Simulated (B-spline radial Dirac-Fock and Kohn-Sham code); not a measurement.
## Magnetic form factor of the 4d shell of Rf⁶⁷⁺

System: rutherfordium as Rf⁶⁷⁺ in the configuration [Kr] 4d1 (predicted ground configuration).

The run's input, task.json:

```json
{"items": [{
  "Z": 104,
  "q": 67,
  "cfg": [[1, 0, 2], [2, 0, 2], [2, 1, 6], [3, 0, 2], [3, 1, 6], [3, 2, 10], [4, 0, 2], [4, 1, 6], [4, 2, 1]],
  "A": 267,
  "rrms": 5.9532,
  "do": ["scatter"],
  "s": [0.0, 0.04, 0.05, 0.06, 0.08, 0.09, 0.11, 0.13, 0.16, 0.19, 0.23, 0.28, 0.33, 0.4, 0.48, 0.58, 0.7, 0.84, 1.01, 1.21, 1.46, 1.75, 2.1],
  "pz": [0, 0.1, 0.2, 0.3, 0.4, 0.5, 0.6, 0.8, 1.0, 1.2, 1.4, 1.6, 1.8, 2.0, 2.5, 3.0, 4.0, 5.0, 7.0, 10.0, 15.0, 20.0, 30.0, 40.0, 60.0, 100.0],
  "hv_scatter": [1000, 5000, 10000, 20000, 30000, 50000, 100000, 500000]
}]}
```

Run with: `python xray_run.py task.json out`

Model: configuration-average Dirac-Fock orbitals. Program: an atomic code on a B-spline grid. ⟨j_K⟩ is the integral of the 4d radial density with the spherical Bessel function j_K(4πsr), s = sin θ/λ.

| s (Å⁻¹) | ⟨j0⟩ | ⟨j2⟩ | ⟨j4⟩ |
| --- | --- | --- | --- |
| 0 | 1.0000 | 0.0000 | 0.0000 |
| 0.04 | 0.9991 | 0.0004 | 0.0000 |
| 0.05 | 0.9986 | 0.0006 | 0.0000 |
| 0.06 | 0.9980 | 0.0008 | 0.0000 |
| 0.08 | 0.9965 | 0.0014 | 0.0000 |
| 0.09 | 0.9955 | 0.0018 | 0.0000 |
| 0.11 | 0.9933 | 0.0027 | 0.0000 |
| 0.13 | 0.9907 | 0.0037 | 0.0000 |
| 0.16 | 0.9860 | 0.0056 | 0.0000 |
| 0.19 | 0.9803 | 0.0079 | 0.0000 |
| 0.23 | 0.9712 | 0.0115 | 0.0000 |
| 0.28 | 0.9576 | 0.0168 | 0.0001 |
| 0.33 | 0.9415 | 0.0231 | 0.0002 |
| 0.4 | 0.9151 | 0.0334 | 0.0004 |
| 0.48 | 0.8797 | 0.0470 | 0.0008 |
| 0.58 | 0.8288 | 0.0661 | 0.0017 |
| 0.7 | 0.7594 | 0.0914 | 0.0035 |
| 0.84 | 0.6705 | 0.1222 | 0.0069 |
| 1.01 | 0.5567 | 0.1585 | 0.0132 |
| 1.21 | 0.4239 | 0.1953 | 0.0240 |
| 1.46 | 0.2738 | 0.2260 | 0.0424 |

Radial moments of the shell: ⟨r²⟩ = 0.07484, ⟨r⁴⟩ = 0.008144, ⟨r⁶⟩ = 0.001149 in powers of bohr.

Values without a named source are computed, but for edge energies of neutral atoms, which are taken from tables.
